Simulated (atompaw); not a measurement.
**PBE PAW (atompaw) dataset for dysprosium (Dy), scalar-relativistic all-electron reference.**

* Element: dysprosium
* Generator: atompaw 4.2.0.5
* Type: PAW
* Functional: PBE
* Relativity: scalar-relativistic
* Frozen core: [Kr] 4d10 4f9
* Valence charge: 11
* Reference configuration: 5s2 5p6 5d1 6s0 6p0 (charge +2)
* Partial waves: 5s (bound): rc 1.55 bohr; 6s (bound, empty): rc 1.75 bohr; 5p (bound): rc 1.90 bohr; 6p (bound, empty): rc 2.70 bohr; 5d (bound): rc 3.00 bohr; 5d channel at -0.6 Ry: rc 3.00 bohr
* Local potential: troulliermartins scheme with l = 3 at 1 Ry, radius 2.20 bohr
* Core correction: smooth core density matched at 1.65 bohr
* Augmentation charge: sinc compensation charge, radius 2.85 bohr; PAW radius 3.00 bohr; waves and projectors: custom polynom2 7 10 vanderbiltortho

All-electron outer shells of the reference configuration (PBE, scalar-relativistic, ld1.x):

```csv
shell,level (eV),outermost node (bohr),outermost maximum (bohr)
5s,-66.89,0.63,1.14
5p,-42.52,0.67,1.30
4f,-23.24,–,0.53
6s,-15.44,1.53,2.96
5d,-15.18,0.76,1.84
6p,-10.93,1.81,3.66
```

What the tests gave:

| Item | Value |
| --- | --- |
| Cutoffs needed | 21 Ry and 30 Ry (the cutoffs (Ry, on a coarse ladder) from which the occupation-weighted sum of valence levels, in a spherical-Bessel basis at the reference potential, stays within 10 and 1 mRy of its value at 400 Ry) |
| Ghost test | no extra level below or beside the all-electron valence levels (s, p, d, f tested) (spherical-Bessel basis up to 400 Ry, 20 bohr box) |
| Lowest eigenvalue of the overlap operator | 0.29 (s channel) |
| Overlap eigenvalues printed by atompaw (projector basis) | 0.00321, 0.33, 0.484, 12.8, 2.83e+03, 8.23e+03 |
| Share of each valence orbital outside the PAW sphere | 5s 0 %, 6s 60 %, 5p 1 %, 6p 81 %, 5d 21 % |

Generation and tests took about 6.9 s on one core of a shared server CPU.
